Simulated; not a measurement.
Values are calculated unless marked as measured or tabulated.
These are the eigenvalues of the occupied orbitals of an atom or ion with whole-number occupations (eV). Level of theory: Dirac Kohn-Sham, BLYP, spin-unpolarised, spherical densities, finite nucleus; Fermi nuclear charge, rms radius of each element as measured or else 0.836 A^(1/3) + 0.57 fm (a radial shooting solver on a logarithmic mesh with Libxc functionals).

orbital  eigenvalue
1s1/2     -96603.50
2s1/2     -18245.18
2p1/2     -17592.51
2p3/2     -14990.57
3s1/2     -5127.247
3p1/2     -4830.031
3p3/2     -4240.998
3d3/2     -3754.653
3d5/2     -3630.565
4s1/2     -1848.080
4p1/2     -1716.582
4p3/2     -1560.067
4d3/2     -1346.054
4d5/2     -1315.620
4f5/2     -1039.447
4f7/2     -1031.478

Which element is it, and in what charge state? The configuration may be excited. Open shells, if any, fill j = l - 1/2 first.

Answer. Z = 85, astatine, charge +29: At29+ in [Kr] 4d10 4f10. The list shows which subshells hold electrons but not how many an open one holds; the 1s level, -3550.1 hartree, gives Z - s = 84.3 by -(Z - s)^2/2, which with screening and relativity narrows Z to a few neighbours, and the depths of the outer levels then fix element, charge and occupations together.

Timing: the calculation behind this needed 0.12 s (wall time) on one thread (processor not recorded).
